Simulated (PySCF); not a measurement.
C3H8N2Si.
Numbering: `[CH:1]#[C:2][CH2:3][NH:4][SiH2:5][NH2:6]`

The computed photoelectron lines, unassigned: C 1s: 290.06 (area 1), 290.50 (area 1), 292.35 (area 1) eV; N 1s: 404.33 (area 1), 404.58 (area 1) eV; Si 1s: 1846.72 eV; Si 2p3/2: 106.80 eV.

Method: delta-SCF UKS SCAN, pcX-2 on the ionised atom, pcseg-1 elsewhere, spin-free X2C (PySCF 2.14.0). Geometry: GFN2-xTB, one conformer, isolated molecule.

Which carbon gives which C 1s line?

290.06 eV: C1 (terminal alkyne carbon); 290.50 eV: C2 (alkyne carbon); 292.35 eV: C3 (sp3 carbon bound to nitrogen). Lowest listed C 1s: C1, bonded to C (triple bond) and H. Highest, 2.29 eV above it: C3, bonded to N, C and 2 H. The widest gap between neighbouring values is 1.85 eV, between 290.50 and 292.35 eV. Summing the Pauling electronegativity differences to the bonded atoms, each weighted by its formal bond order, gives -0.35 for the lowest site and -0.21 for the highest; the largest sum, 0.00, belongs to C2, 1.85 eV below the top.

Assign the N 1s lines to atoms.

404.33 eV: N4 (silicon-bound nitrogen); 404.58 eV: N6 (silicon-bound nitrogen). Lowest listed N 1s: N4, bonded to C, H and Si. Highest, 0.25 eV above it: N6, bonded to 2 H and Si. Summing the Pauling electronegativity differences to the bonded atoms, each weighted by its formal bond order, gives -2.47 for the lowest site and -2.82 for the highest; the largest sum, -2.47, belongs to N4, 0.25 eV below the top. The smallest sum, -2.82, belongs to N6, 0.25 eV above the lowest.

Bonded neighbours of each site: C1: C (triple bond) and H; C2: C (triple bond) and C; C3: N, C and 2 H; N4: C, H and Si; Si5: 2 N and 2 H; N6: 2 H and Si.

What is the C 1s shift of C2 against C1?

290.50 − 290.06 = +0.44 eV, or +42 kJ/mol.

Spin contamination (⟨S²⟩ against 0.75 for a pure doublet) is marked for C 1s of C2 (0.85), which makes this value less certain. For 2p shells one spin-free hole was relaxed; a mean-field spin–orbit operator and the ground-state splitting of the three 2p orbitals were then diagonalised within the shell. The shell's mean is (2 × 2p3/2 + 2p1/2)/3, and the degeneracies 2j + 1 give areas of 2:1. 2p1/2 minus 2p3/2 (ligand field included): Si 0.62 eV.

Conformer computed: `[CH:1]#[C:2][CH2:3][NH:4][SiH2:5][NH2:6]`: C2–C3–N4–Si5 82°, C3–N4–Si5–N6 180°, H–N6–Si5–N4 -48°, H–N6–Si5–N4 178°.

The PySCF run behind this (14 atoms in its input) took 2.9 min of wall time on one thread of Arm Neoverse N1, with a peak memory of 0.67 GiB. The host was shared with other jobs.
